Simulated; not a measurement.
Molecule: SiH2Cl2, net charge 0, triplet state. 
Structure (B3LYP-D3(BJ)/def2-TZVP minimum search):
```
Si
H 1 1.4834
H 1 1.5861 2 104.95
Cl 3 1.9540 1 88.90 2 -88.38
Cl 1 2.0918 2 107.38 3 103.38
```
Charge 0, spin multiplicity 3.

Basis-set convergence of Hartree-Fock and MP2 correlation energies (hartree) with the program. Cores are frozen in MP2, double hybrids, RPA and coupled cluster. Open shells: UHF or UKS. Spin-orbit coupling is left out. No relativistic terms.

```tsv
basis	functions	E(HF)	E(corr, MP2)
cc-pV(D+d)Z	79	-1209.05454	-0.35751
cc-pV(T+d)Z	145	___	___
```

Complete the blanks.


- cc-pV(T+d)Z, E(HF): -1209.10024
- cc-pV(T+d)Z, E(corr, MP2): -0.48182
